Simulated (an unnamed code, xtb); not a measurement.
## C4H4ClNO: which of two isomers lies lower

Structure X is `Nc1coc(Cl)c1`, a singlet and structure Y is `Cc1ncc(Cl)o1`, a singlet. Both are isolated molecules in the gas phase, relaxed with B3LYP/def2-SVP; the shapes shown needn't be the lowest conformers.

X (Å):

```xyz
11

C    -1.3629    0.3027   -0.2575
C    -1.2995    1.2115   -1.2848
C     0.3596    1.6933    0.0468
C    -0.2669    0.6236    0.6228
Cl    1.7294    2.5958    0.5440
N    -2.2364   -0.7702   -0.0970
O    -0.2332    2.0615   -1.0960
H    -2.4586   -0.9819    0.8709
H    -3.0839   -0.7093   -0.6526
H    -1.8894    1.3749   -2.1811
H     0.0168    0.1225    1.5446
```

Y (Å):

```yaml
atoms:
  - { symbol: C, position_ang: [-2.5510, -0.3706, -0.3322] }
  - { symbol: C, position_ang: [-1.3965, 0.5604, -0.2369] }
  - { symbol: C, position_ang: [-0.0543, 2.2195, -0.1638] }
  - { symbol: C, position_ang: [0.6817, 1.0865, 0.0091] }
  - { symbol: Cl, position_ang: [2.3436, 0.7868, 0.2528] }
  - { symbol: N, position_ang: [-1.3802, 1.8541, -0.3188] }
  - { symbol: O, position_ang: [-0.1587, 0.0186, -0.0348] }
  - { symbol: H, position_ang: [-3.4640, 0.2163, -0.4921] }
  - { symbol: H, position_ang: [-2.4245, -1.0765, -1.1690] }
  - { symbol: H, position_ang: [-2.6602, -0.9641, 0.5900] }
  - { symbol: H, position_ang: [0.2848, 3.2524, -0.1852] }
```

Problem. Which of the two would you expect CCSD(T)/def2-SVP + ΔMP2/def2-TZVPP electronic energies to favour?

Solution. Structure Y; the calculation gives E(Y) − E(X) = −49.8 kJ/mol.

The same difference at several levels:

```
                             level        geometry  E(Y) − E(X) (kJ/mol)  departure from the last row (kJ/mol)  job, with rough time for the two
                          GFN2-xTB        GFN2-xTB                   −58.8                                  −9.0                      optimisation
                         HF/STO-3G        GFN2-xTB                   −88.7                                 −38.9              single point, 0.72 s
                r2SCAN-D4/def2-SVP        GFN2-xTB                   −44.6                                  +5.2               single point, 4.6 s
                    B3LYP/def2-SVP  B3LYP/def2-SVP                   −47.0                                  +2.8                optimisation, 37 s
                       HF/def2-SVP  B3LYP/def2-SVP                   −54.8                                  −5.0           part of the CCSD(T) run
                      MP2/def2-SVP  B3LYP/def2-SVP                   −54.8                                  −5.0           part of the CCSD(T) run
                  CCSD(T)/def2-SVP  B3LYP/def2-SVP                   −59.0                                  −9.2                      single point
CCSD(T)/def2-SVP + ΔMP2/def2-TZVPP  B3LYP/def2-SVP                   −49.8                                                      single point, 64 s
```

As drawn, Y has 1 C–C, 2 C∷N, 2 C–H in place of 1 C–N, 2 C∷C, 2 N–H (∷ is an aromatic bond).

None of the levels shown reverses the order. The largest departure from CCSD(T)/def2-SVP + ΔMP2/def2-TZVPP is that of HF/STO-3G, 38.9 kJ/mol. The last row adds to CCSD(T) the change of the MP2 difference between the two basis sets, here +9.2 kJ/mol.

With thermal terms from frequencies at re-optimised GFN2-xTB minima (ideal gas, soft modes damped towards free rotors, one conformer each, 298.15 K, 1 atm): the zero-point term adds −0.5 kJ/mol; ΔH is −49.8 and ΔG −52.5 kJ/mol.

The correlated steps freeze 11 core orbitals. Programs: unnamed code, xtb 6.7.1; the last row on 2 threads of Intel(R) Xeon(R) Processor @ 2.70GHz on a shared host.
